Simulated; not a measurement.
Species: Lr3.5+. Configuration: [Hg] 5f14 7s(up 0.5, down 0.5) 6p(up 2.25, down 2.25) (fractional occupations, a model configuration).

All-electron calculation, scalar-relativistic Kohn-Sham, PBE, spin-polarised, spherical densities, finite nucleus; Fermi nuclear charge, rms radius 5.95 fm (estimated from 0.836 A^(1/3) + 0.57 fm). Program: a radial shooting solver on a logarithmic mesh with Libxc functionals.

Energy parts (eV):
total: -1020105.89
kinetic: 1268057.45
electron-nucleus: -2641782.37
Hartree: 369422.30
exchange-correlation: -15803.27

Orbitals (lengths in bohr, moments of r in powers of bohr):
\begin{tabular}{lrrr}
orbital & occ. & eigenvalue (eV) & <r> \\ \hline
1s & 2 & -153787.1 & 0.01143 \\
2s & 2 & -30122.56 & 0.04790 \\
2p & 6 & -23868.83 & 0.04633 \\
3s & 2 & -7897.588 & 0.1241 \\
3p & 6 & -6204.285 & 0.1312 \\
3d & 10 & -4985.967 & 0.1201 \\
4s & 2 & -2166.481 & 0.2658 \\
4p & 6 & -1616.156 & 0.2917 \\
4d & 10 & -1151.741 & 0.3012 \\
4f & 14 & -691.2481 & 0.2897 \\
5s & 2 & -535.9072 & 0.5354 \\
5p & 6 & -357.8984 & 0.6105 \\
5d & 10 & -196.6440 & 0.7020 \\
6s & 2 & -108.7040 & 1.161 \\
6p & 4.5 & -66.4655 & 1.450 \\
5f & 14 & -49.9490 & 0.9630 \\
7s & 1 & -32.3500 & 2.663 \\
\end{tabular}

The highest occupied level is 7s at -32.350 eV. Summed over all electrons, <r^2> = 49.24 bohr^2, which gives a Langevin (diamagnetic) susceptibility term of -39 x 10^-6 cm^3/mol.

The calculation behind this took 0.34 s of wall time on one thread (processor not recorded).
